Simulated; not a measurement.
The numbers below are computed, except where a source is named.
All-electron atom: the protactinium ion Pa+ in [Rn] 5f2 7s2. Level of theory: scalar-relativistic Kohn-Sham, r2SCAN, spin-polarised, spherical densities, finite nucleus; open shells are filled with parallel spins first (spin-orbit coupling, left out, can overturn this in heavy ions); meta-GGA in the generalised Kohn-Sham scheme; Fermi nuclear charge, rms radius 5.6995 fm (a radial shooting solver on a logarithmic mesh with Libxc functionals).

Unscreened Slater integrals over Kohn-Sham orbitals (cm^-1). They are taken over the spin-up orbitals.

integral    value
F0(5f,5f)  131390
F2(5f,5f)   63873
F4(5f,5f)   41086
F6(5f,5f)   29926
F0(5f,7s)   64978
G3(5f,7s)  5368.7
F0(5f,6p)  115400
F2(5f,6p)   54195
G2(5f,6p)   40421
G4(5f,6p)   29090
F0(5f,6s)  130030
G3(5f,6s)   44099
F0(7s,7s)   52379
F0(7s,6p)   63637
G1(7s,6p)  6316.6
F0(7s,6s)   65132
G0(7s,6s)  2793.6
F0(6p,6p)  107190
F2(6p,6p)   58607
F0(6p,6s)  116670
G1(6p,6s)   73282
F0(6s,6s)  130510

Derived for the open shells (J is the average intra-shell exchange parameter used in DFT+U). 5f: F4/F2 = 0.643, F6/F2 = 0.469, J = (286 F2 + 195 F4 + 250 F6)/6435 = 5246 cm^-1.

Cost: the run behind this needed 0.3 s of wall time on one thread (processor not recorded).
